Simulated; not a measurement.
Results at the PBE0-D4/def2-TZVP geometry: HOMO–LUMO gap (PBE/def2-TZVPP) 7.95 eV; HOMO energy (ωB97M-V/def2-TZVPP) -11.73 eV; size of the dipole moment (ωB97M-V/def2-TZVPP) 0.51 D.

Each molecule was computed in one conformer, which needn't be the lowest.

(1) Which molecule gave them?
A. `CCCOCF`
B. `CC(F)C(F)(F)CF`
C. `FCC(F)(CF)CF`
D. `COC(C)F`

## Answers

(1) B. The others give `FCC(F)(CF)CF`: 7.71, -11.92, 1.74; `COC(C)F`: 7.35, -10.73, 1.54; `CCCOCF`: 7.22, -10.69, 1.63.

Wall-clock times of runs on species here: PBE0-D4/def2-TZVP vibrational analysis (2 runs), 2.6 to 2.7 min each. They ran on 2 to 4 threads of AMD EPYC 7R13 (where recorded), plus one NVIDIA H100 GPU for one of the runs. Some shared hosts and GPUs; development build.
